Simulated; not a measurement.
Values are calculated unless marked as measured or tabulated.
Er5+, 63 electrons, occupied as [Kr] 4d10 4f10 5s2 5p5. Level of theory: scalar-relativistic Kohn-Sham, BLYP, spin-polarised, spherical densities, finite nucleus; open shells are filled with parallel spins first (spin-orbit coupling, left out, can overturn this in heavy ions); Fermi nuclear charge, rms radius 5.2516 fm (a radial shooting solver on a logarithmic mesh with Libxc functionals).

Normalised radial functions P(r) = r R(r), r in bohr:

r,4f down
0.002218,0.0000
0.002911,0.0000
0.003852,0.0000
0.005056,0.0000
0.00669,0.0000
0.008781,0.0000
0.01153,0.0001
0.01525,0.0002
0.02002,0.0006
0.02649,0.0016
0.03477,0.0042
0.046,0.0108
0.06038,0.0257
0.07989,0.0593
0.1049,0.1249
0.1376,0.2425
0.1821,0.4347
0.239,0.6841
0.3163,0.9544
0.4151,1.1431
0.5493,1.1755
0.721,1.0387
0.954,0.7885
1.252,0.5197
1.644,0.2872
2.175,0.1227
2.854,0.0393
3.777,0.0076

4f down: eigenvalue -71.008 eV, 0 radial nodes, <r> = 0.723 bohr, 90 % of the charge inside 1.21 bohr.

Run time: the calculation behind this took 0.26 s of wall time on one thread (processor not recorded).
